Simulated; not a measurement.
Fe12+, 14 electrons, occupied as [Ne] 3p2 4p2 (not the ground configuration). Calculated with a radial shooting solver on a logarithmic mesh with Libxc functionals: scalar-relativistic Kohn-Sham, PBEsol, spin-unpolarised, spherical densities, point nucleus.

Local quantities along the radius. ELF = 1/(1 + alpha^2) is the electron localisation function; alpha = (tau - tau_W)/tau_unif compares the Pauli kinetic energy density with that of the uniform gas. tau is taken from the large components.

r (bohr)    ELF    alpha
0.003154  1.000  0.01679
0.003585  1.000  0.01715
0.004042  1.000  0.01757
0.004557  1.000  0.01811
0.005138  1.000  0.01876
0.005839  1.000  0.01962
0.006584  1.000  0.02060
0.007423  1.000  0.02180
0.008437  0.999  0.02337
0.009513  0.999  0.02518
0.01073   0.999  0.02742
0.01219   0.999  0.03041
0.01374   0.999  0.03397
0.0155    0.999  0.03849
0.01747   0.998  0.04433
0.01986   0.997  0.05258
0.02239   0.996  0.06301
0.02525   0.994  0.07720
0.02869   0.990  0.09850
0.03235   0.984   0.1272
0.03648   0.972   0.1688
0.04146   0.947   0.2354
0.04674   0.902   0.3300
0.0527    0.819   0.4708
0.05942   0.687   0.6744
0.06753   0.517   0.9669
0.07614   0.380    1.277
0.08585   0.302    1.521
0.09758   0.287    1.576
0.11      0.336    1.406
0.124     0.441    1.127
0.141     0.584   0.8444
0.159     0.703   0.6506
0.1792    0.783   0.5263
0.2021    0.827   0.4571
0.2297    0.842   0.4332
0.259     0.824   0.4614
0.292     0.757   0.5661
0.3318    0.586   0.8408
0.3741    0.349    1.365
0.4218    0.184    2.107
0.4794    0.133    2.557
0.5406    0.159    2.301
0.6095    0.209    1.943
0.6872    0.185    2.100
0.781     0.075    3.523
0.8806    0.023    6.463
0.9929    0.018    7.359
1.128     0.056    4.090
1.272     0.202    1.988
1.435     0.390    1.252
1.63      0.451    1.103
1.838     0.377    1.286
2.073     0.228    1.842
2.337     0.090    3.175
2.656     0.020    6.989
2.995     0.003    18.09
3.377     0.000    58.57
3.838     0.000    269.3

On this mesh the ELF has minima near r = 0.098, 0.48, 0.99 bohr, which separate the shells, and maxima near 0.23 (0.84), 0.61 (0.21), 1.6 (0.45).

Time and hardware: the calculation behind this took 0.09 s on one thread (processor not recorded).
